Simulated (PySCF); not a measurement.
At: excitation energy

At [Xe] 4f14 5d10 6s2 6p5 (2P) → At [Xe] 4f14 5d10 6s2 6p4 6d1 (high-spin determinant), as a difference of total energies. Computed with PySCF 2.14 in aug-cc-pwCVTZ-DK3 (11s10p8d5f1g, 125 functions), with the spin-free X2C one-electron Hamiltonian (Gaussian nucleus). Correlated levels: valence: [Xe] 4f14 5d10 frozen. The calculations carry no spin-orbit coupling.

```tsv
method	excitation energy (eV)
UHF	7.680
MP2 (valence)	8.172
SCS-MP2 (valence)	8.275
CCSD (valence)	8.149
CCSD(T) (valence)	8.154
```

Task: How much does correlation contribute at CCSD(T) (valence)?

Result: 8.154 − (7.680) = 0.474 eV, measured against UHF.

Spin-orbit coupling is strong in these open shells (close to jj coupling). The scalar numbers leave it out and a first-order estimate fails, so it can dominate the gap to the real levels.

The promoted electron is Rydberg-like, and one or two diffuse shells describe it only roughly, which tends to raise the upper state.

One determinant can mix LS terms or lose the atom's symmetry, so its energy needn't be that of a pure term.
